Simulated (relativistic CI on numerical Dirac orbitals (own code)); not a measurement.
What each ingredient does to the levels of Rf31+

Base calculation: Dirac-Coulomb-Breit CI, KLI orbitals optimised for each configuration, model QED (radiative potential, 1s self-energy scaled to tabulated hydrogen-like ionisation energies), unscaled Slater integrals.

Configurations in the expansion (outside the closed core [Kr] 4d10 4f14): 5s²5p⁶5d⁵, 5s²5p⁶5d⁴5f, 5s²5p⁵5d⁶, 5s²5p⁶5d⁴6s, 5s²5p⁶5d⁴5g, 5s²5p⁵5d⁵5f, 5s5p⁶5d⁶, 5s²5p⁶5d⁴6p, 5s²5p⁶5d³5f6s, 5s²5p⁵5d⁵5g, 5s5p⁶5d⁵5f, 5s²5p⁶5d³6s6p, 5s²5p⁶5d⁴6d, 5s²5p⁶5d⁴7s, 5s²5p⁶5d³6s², 5s²5p⁶5d²5f6s², 5s²5p⁶5d²5g6s², 5s²5p⁵5d³5f6s², 5p⁶5d⁷, 5p⁵5d⁸, 5p⁵5d⁷5f. Double excitations out of closed p, d and f shells are left out; levels of such configurations are missing from the list, as are those of other unlisted configurations, and high levels can miss mixing partners. These lack a partner that the ground configuration has and come out too high: 5s²5p⁵5d⁵5g.

The lowest level and the first level of each name with at least 55 % of one term (blank where a level has no safe partner in the second run):

```csv
Level,Base (cm⁻¹),Shift (cm⁻¹)
5s²5p⁶5d⁵ ²D5/2,0,0
5s²5p⁶5d⁵ ²D3/2,270070,-399
5s²5p⁶5d⁵ ⁴G9/2,374729,-758
5s²5p⁶5d⁵ ²I13/2,384271,-761
5s²5p⁶5d⁵ ⁴D1/2,384647,-761
5s²5p⁶5d⁵ ²G7/2,411351,-758
5s²5p⁶5d⁵ ⁴F5/2,417711,-761
5s²5p⁶5d⁵ ²P3/2,487694,-753
5s²5p⁵5d⁶ ⁴H°13/2,1491521,+1640
5s²5p⁵5d⁶ ⁴I°15/2,1519842,+1651
```

At this charge energies of transitions that change n are usually good to better than 1 %, and those within a shell (Δn = 0) to a few per cent. Terms inside the open d or f shell come out 10 to 20 % too wide with unscaled integrals.

Task: One thing was changed in a second run, which moved the levels as shown. Which?
A. configuration mixing switched off
B. QED terms removed
C. Breit term removed

Result: B. QED terms removed. QED shifts follow the density of s (and p1/2) electrons at the nucleus, so configurations move by their count of such electrons; where none moves, the smaller shifts of p3/2 electrons and of j = l + 1/2 against j = l − 1/2 set the pattern.

LS names give the leading component of a level, which can be under half, so a name can repeat, a term be missing and a line seem to break the LS rules.

Of two timed runs behind this, the shorter needed 15 s of wall time and the longer 17 s, on one thread of Arm Neoverse V2. The hosts were shared with other jobs, which can slow a run.
